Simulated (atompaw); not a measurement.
## Before and after: PAW (atompaw) potential for Pu

| Quantity | Value |
| --- | --- |
| Element | Pu |
| Generator | atompaw 4.2.0.5 |
| Type | PAW |
| Functional | PBE |
| Relativity | scalar-relativistic |
| Frozen core | [Xe] 4f14 5d10 |
| Valence charge | 16 |
| Reference configuration | 5f6 6s2 6p6 6d0 7s2 7p0 |
| Partial waves | 6s (bound): rc 1.70 bohr; 7s (bound): rc 2.80 bohr; 6p (bound): rc 2.50 bohr; 7p (bound, empty): rc 3.00 bohr; 6d (bound, empty): rc 3.00 bohr; 6d channel at 0.5 Ry: rc 3.00 bohr; 5f (bound): rc 3.00 bohr; 5f channel at 0.2 Ry: rc 1.75 bohr |
| Local potential | bessel scheme, radius 2.80 bohr |
| Core correction | smooth core density matched at 2.95 bohr |
| Augmentation charge | besselshape compensation charge, radius 2.35 bohr; PAW radius 3.00 bohr; waves and projectors: custom polynom gramschmidtortho |

Change: all radii scaled by about 1.28 (s 2.18, p 3.20, d 3.84, f 3.84 bohr); local potential bessel scheme, radius 3.60 bohr; augmentation besselshape compensation charge, radius 3.02 bohr; PAW radius 3.84 bohr; waves and projectors: custom polynom gramschmidtortho; core correction smooth core density matched at 3.78 bohr.

Cutoffs: the cutoffs (Ry, on a coarse ladder) from which the occupation-weighted sum of valence levels, in a spherical-Bessel basis at the reference potential, stays within 10 and 1 mRy of its value at 400 Ry; they do not see the model core or the augmentation charge, which bear on the density cutoff.

Q: What does the change do?

A: The potential gets softer (21 Ry and 35 Ry → 10 Ry and 18 Ry); neither file shows a bound ghost. A larger radius leaves more room for a smooth pseudo-wave, so fewer plane waves are needed.

```tsv
quantity	base	changed
cutoff, loose	21 Ry	10 Ry
cutoff, tight	35 Ry	18 Ry
loose cutoff by channel (10 mRy a level)	s 18 Ry, p 10 Ry, f 12 Ry	s 8 Ry, p 6 Ry, f 6 Ry
bound ghosts	none	none
lowest overlap eigenvalue by channel	s 0.66, p 0.67, d 0.97, f 0.11	s 0.38, p 0.70, d 0.95, f 0.90
```

 The cutoffs see the waves, projectors and local potential, not the compensation charge or the core.

Of two timed runs behind this, the shorter needed 18 s of wall time and the longer 19 s, on one thread (processor not recorded).
